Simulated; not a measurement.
Reaction (ligand exchange at a Zn–F bond): `[F][Zn][Br]` + `OCO` → `OC[O][Zn][Br]` + H–F

Computed with an electronic-structure code on PBE0-D4/def2-TZVP structures; ΔE is electronic, products minus reactants. CBS: MP2 limit from def2 TZ/QZ plus the TZ coupled-cluster correction, frozen cores. This one scheme is used for every species. Functionals use def2-TZVPP. For Br outer-core shells are correlated without core-valence functions, which leaves a few kJ/mol of doubt a bond. Scalar relativity is left out up to krypton. Each species was taken in one conformer, which may not be the lowest. Close contacts that the SMILES don't draw, and that count in the energies: Zn···O 2.23 Å in `OC[O][Zn][Br]`.

| level | ΔE (kJ/mol) |
| --- | --- |
| PBE0-D4 | 13.1 |
| ωB97X-V | 16.2 |

Task: What does CCSD(T)/CBS give? (An estimate is asked.)

Result: the program gave: +9.0 kJ/mol. The listed levels differ from it by 4.1, 7.2 kJ/mol.

Largest T1 diagnostic among the species: 0.014.

From PBE to PBE0 (25 % exact exchange), in def2-TZVPP and without D4, ΔE moves by −4.2 kJ/mol. In def2-TZVPP, CCSD(T) changes the Hartree–Fock value by −19.8 kJ/mol (the triples alone add −3.8 kJ/mol) and MP2 changes it by −21.1 kJ/mol.

CCSD(T)/CBS has its own doubt, a few kJ/mol and more with outer-core shells, so smaller differences from it don't rank the levels.

Wall-clock times of runs on species here (2 to 8 atoms): PBE0-D4/def2-TZVPP single point (4 runs), 0.15 to 6 s each; PBE0-D4/def2-TZVP vibrational analysis (3 runs), 1.2 s to 3.6 min each. They ran on 2 to 4 threads of AMD EPYC 7R13 or Arm Neoverse V1 (where recorded). Some hosts were shared with other jobs. The program was a development build.
